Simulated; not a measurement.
Results of a calculation; reference values are marked as such.
Cf XXIII, 76 electrons, occupied as [Xe] 4f14 5d8. Level of theory: scalar-relativistic Kohn-Sham, PBE, spin-unpolarised, spherical densities, point nucleus (a radial shooting solver on a logarithmic mesh with Libxc functionals).

Radial electron density D(r) = 4 pi r^2 rho(r):

```
   r/bohr * D(r) (the largest magnitude, 195, reaches the edge; | marks zero)
0.0005131 |   *
0.0006681 |    *
0.0008699 |       *
 0.001142 |         *
 0.001487 |             *
 0.001936 |                  *
 0.002521 |                       *
 0.003283 |                            *
 0.004309 |                                  *
  0.00561 |                                      *
 0.007306 |                                        *
 0.009513 |                                       *
  0.01239 |                                    *
  0.01626 |                                  *
  0.02117 |                                      *
  0.02757 |                                               *
   0.0359 |                                                      *
  0.04712 |                                                   *
  0.06135 |                                            *
  0.07989 |                                             *
    0.104 |                                                     *
   0.1355 |                                              *
   0.1778 |                                 *
   0.2315 |                                     *
   0.3015 |                                    *
   0.3925 |                     *
   0.5111 |            *
   0.6709 |         *
   0.8736 |    *
    1.138 |*
    1.481 *
    1.929 *
```

D(r) has 4 maxima, at r = 0.00748, 0.0386, 0.108, 0.265 bohr, and minima at 0.0156, 0.0681, 0.190 bohr, inside which lie 1.83, 10.75, 30.09 electrons.

Cost: the run behind this took 0.16 s on one thread (processor not recorded).
